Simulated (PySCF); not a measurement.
# Spinor energies of Es⁸⁶⁺ (einsteinium, charge +86)

Start: [Ne] 3s2 3p1; 3p3/2 filled at m_j = +3/2. Calculated with PySCF 2.14 in an uncontracted even-tempered set (17 s from 38 bohr⁻², ratio 2.4; 15 p from 50 bohr⁻², ratio 2.4; 4 d from 160 bohr⁻², ratio 2.6; 4 f from 240 bohr⁻², ratio 2.6): generalised Hartree-Fock with the X2C-1e Hamiltonian and a Gaussian nucleus; one run each with spin-orbit coupling (SO) screened by Boettger's factors, then bare. This is a chosen level, not necessarily the ground level.

```json
{"spinor shell": "1s1/2", "electrons": "2", "ε, screened SO (eV)": "-148203.7", "ε, bare SO (eV)": "-148199.2", "weight of nominal j (bare SO)": "1.000", "rms radius, bare SO (bohr)": "0.0136"}
{"spinor shell": "2s1/2", "electrons": "2", "ε, screened SO (eV)": "-35473.1", "ε, bare SO (eV)": "-35472.1", "weight of nominal j (bare SO)": "1.000", "rms radius, bare SO (bohr)": "0.0545"}
{"spinor shell": "2p1/2", "electrons": "2", "ε, screened SO (eV)": "-34650.0", "ε, bare SO (eV)": "-34774.6", "weight of nominal j (bare SO)": "1.000", "rms radius, bare SO (bohr)": "0.0451"}
{"spinor shell": "2p3/2", "electrons": "4", "ε, screened SO (eV)": "-28979.6", "ε, bare SO (eV)": "-28953.4", "weight of nominal j (bare SO)": "1.000", "rms radius, bare SO (bohr)": "0.0553"}
{"spinor shell": "3s1/2", "electrons": "2", "ε, screened SO (eV)": "-14306.5", "ε, bare SO (eV)": "-14306.3", "weight of nominal j (bare SO)": "1.000", "rms radius, bare SO (bohr)": "0.132"}
{"spinor shell": "3p3/2", "electrons": "1", "ε, screened SO (eV)": "-12494.1", "ε, bare SO (eV)": "-12486.7", "weight of nominal j (bare SO)": "1.000", "rms radius, bare SO (bohr)": "0.140"}
```

```json
{"quantity": "E (hartree)", "screened SO": "-23143.04023", "bare SO": "-23148.21241"}
{"quantity": "M_J", "screened SO": "3/2", "bare SO": "3/2"}
{"quantity": "⟨J²⟩", "screened SO": "3.750", "bare SO": "3.750"}
{"quantity": "⟨L²⟩", "screened SO": "2.128", "bare SO": "2.135"}
{"quantity": "⟨S²⟩", "screened SO": "0.878", "bare SO": "0.885"}
```

Each row is a mean over spinors that exchange with the open shell spreads, by up to 41.012 eV (3s1/2).

Breit and QED terms are absent; they matter most for the inner s and p1/2 levels.

Densities and radii are taken from the X2C orbitals without a picture-change correction, which distorts them close to the nucleus.
